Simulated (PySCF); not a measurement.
Compound: CH4O4Si.
SMILES: `O=CO[SiH](O)O`

Torsions of this conformer, `[O:1]=[CH:2][O:3][SiH:4]([OH:5])[OH:6]`: O1–C2–O3–Si4 3°, C2–O3–Si4–O5 -16°, H–O5–Si4–O3 17°, H–O6–Si4–O3 82°.

The closed-shell ground state was solved at several levels (PySCF, density fitting, gas phase, non-relativistic). Geometry: PBE0-D3(BJ)/def2-SVP, one conformer, isolated molecule.

```tsv
level	basis functions	total energy (Eh)	HOMO (eV)	LUMO (eV)	gap (eV)	dipole (D)
wB97X-D/def2-SVPD	168	-630.6119	-10.87	1.14	12.01	1.63
PBE0/pcSseg-1	129	-630.5243	-8.84	-0.53	8.31	1.60
```

What might B97-2/pcSseg-2 (279 basis functions) give for the same quantities?

Total energy -631.1134 Eh, HOMO -8.56 eV, LUMO -0.73 eV, gap 7.83 eV, dipole 1.59 D.

Over all these levels, which gives the widest orbital gap and which the narrowest?

wB97X-D/def2-SVPD (range-separated hybrid) has the widest, 12.01 eV, and B97-2/pcSseg-2 (global hybrid, 21 % exact exchange) the narrowest, 7.83 eV. Functional and basis both differ between the two, so the spread mixes both effects.

How far do the dipole and the HOMO energy spread over the levels?

The dipole runs from 1.59 to 1.63 D (mean 1.61 D) and the HOMO from -10.87 to -8.56 eV.

wB97X-D is run here without its empirical dispersion term; that term would change no orbital, density or response property at a fixed geometry.

Wall time of the runs with 10 atoms in the input: PBE0/pcSseg-1 NMR shielding, 17 s; B97-2/pcSseg-2 NMR shielding, 46 s; TDDFT wB97X-D/def2-SVPD, 3.5 min. They ran on one thread (processor not recorded). The times give a sense of scale, and aren't a controlled comparison.
